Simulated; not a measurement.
Geometry optimisation, RKS BLYP/cc-pVDZ.

Input:

```yaml
crystal:
  periodic: [false, false, false]
  atoms:
    - { symbol: C, position_ang: [-0.1888, 1.0089, -1.0734] }
    - { symbol: B, position_ang: [0.4332, -0.2574, -0.493] }
    - { symbol: F, position_ang: [1.3706, -0.9889, -1.2878] }
    - { symbol: Si, position_ang: [0.0399, -0.861, 1.283] }
    - { symbol: H, position_ang: [-0.0016, 1.9131, -0.4504] }
    - { symbol: H, position_ang: [0.1538, 1.263, -2.1066] }
    - { symbol: H, position_ang: [-1.3102, 0.9172, -1.1308] }
    - { symbol: H, position_ang: [1.30378, -0.90371, 2.04947] }
    - { symbol: H, position_ang: [-0.49413, -2.30536, 1.23049] }
    - { symbol: H, position_ang: [-0.91869, -0.05852, 1.97433] }
basis:
  gaussian: { orbitals: cc-pVDZ }
hamiltonian:
  xc: blyp
relax:
  f_tol: 0.015
  max_steps: 40
output:
  orbitals: {}
```

Launched with:

```bash
$ dft run input.yaml --threads 1 --pin off --max-ram 2048MiB --backend cpu --events-out ev --progress --plain --runs-dir out
```

Q: Where does it end, and by what steps?

A: It converged. After 5 steps the energy has fallen by 0.345 eV; H7 moved furthest, 0.16 Å.

| step | energy less start (eV) | largest force component (eV/Å) | accepted |
| --- | --- | --- | --- |
| 0 | 0.0000 | 2.281 | yes |
| 1 | -0.2788 | 1.370 | yes |
| 2 | -0.3024 | 0.675 | yes |
| 3 | -0.3440 | 0.101 | yes |
| 4 | -0.3442 | 0.051 | yes |
| 5 | -0.3445 | 0.014 | yes |

```xyz
10
Properties=species:S:1:pos:R:3
C -0.187 1.073 -1.164
B 0.433 -0.230 -0.546
F 1.270 -0.980 -1.310
Si 0.068 -0.937 1.355
H -0.100 1.936 -0.469
H 0.234 1.350 -2.153
H -1.285 0.917 -1.287
H 1.350 -0.989 2.150
H -0.486 -2.341 1.308
H -0.910 -0.074 2.111
```

The run took 34 s on 1 thread of Arm Neoverse N1, with other jobs on the host, peak memory 0.14 GiB.
